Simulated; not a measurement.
All-electron atom: Ru III in [Ar] 3d10 4s2 4p4 4d8 (not the ground configuration). Method: Dirac Kohn-Sham, BLYP, spin-unpolarised, spherical densities, finite nucleus; open shells fill j = l - 1/2 first; Fermi nuclear charge, rms radius 4.4809 fm; computed with a radial shooting solver on a logarithmic mesh with Libxc functionals.

Unscreened Slater integrals over Kohn-Sham orbitals (cm^-1). Large and small components are both included.

integral,value
"F0(4d5/2,4d5/2)",133980
"F2(4d5/2,4d5/2)",66743
"F4(4d5/2,4d5/2)",43555
"F0(4d5/2,4d3/2)",134660
"F2(4d5/2,4d3/2)",67080
"G2(4d5/2,4d3/2)",67053
"G4(4d5/2,4d3/2)",43765
"F0(4d5/2,4p3/2)",151230
"F2(4d5/2,4p3/2)",74047
"G1(4d5/2,4p3/2)",92685
"G3(4d5/2,4p3/2)",56550
"F0(4d5/2,4p1/2)",152630
"G3(4d5/2,4p1/2)",55959
"F0(4d3/2,4d3/2)",135340
"F2(4d3/2,4d3/2)",67431
"F0(4d3/2,4p3/2)",152200
"F2(4d3/2,4p3/2)",74775
"G1(4d3/2,4p3/2)",93836
"G3(4d3/2,4p3/2)",57273
"F0(4d3/2,4p1/2)",153640
"G1(4d3/2,4p1/2)",93056
"F0(4p3/2,4p3/2)",176860
"F2(4p3/2,4p3/2)",92799
"F0(4p3/2,4p1/2)",179160
"G2(4p3/2,4p1/2)",93795
"F0(4p1/2,4p1/2)",181580

The run behind this took 0.1 s on one thread (processor not recorded).
